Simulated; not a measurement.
Isolated molecules relaxed with PBE0-D4/def2-TZVP; ΔE leaves out vibrations. CCSD(T)/CBS adds triple-zeta CCSD(T) − MP2 to the extrapolated MP2 energy (def2 sets, frozen cores). This one scheme is used for every species. For Ge outer-core shells are correlated without core-valence functions, which leaves a few kJ/mol of doubt a bond. Scalar relativity is left out up to krypton. One conformer a species, not always the lowest.

Reaction (ligand exchange at a Ge–N bond): `B[CH2][GeH2][NH2]` + HCl → `B[CH2][GeH2][Cl]` + NH₃

```csv
species,HF/def2-QZVPP energy (Eh)
`B[CH2][GeH2][NH2]`,-2197.11891
HCl,-460.11222
`B[CH2][GeH2][Cl]`,-2601.04086
NH₃,-56.22439
```

Task: Work out ΔE.

Result: ΔE = (-2601.04086) + (-56.22439) − (-2197.11891) − (-460.11222) = -0.03412 Eh = -89.6 kJ/mol. CCSD(T)/CBS gives -73.3 kJ/mol.

Largest T1 diagnostic among the species: 0.011.

In def2-TZVPP, CCSD(T) changes the Hartree–Fock value by +19.1 kJ/mol (the triples alone add +1.7 kJ/mol) and MP2 changes it by +17.1 kJ/mol.

Wall-clock times of runs on species here (2 to 12 atoms): PBE0-D4/def2-TZVPP single point (4 runs), 0.2 to 3.6 s each; CCSD(T)/def2-TZVPP single point (4 runs), 0.25 s to 3.4 min each. They ran on 2 to 4 threads of AMD EPYC 7R13 or Arm Neoverse V1 (where recorded). Some hosts were shared with other jobs. The program was a development build.
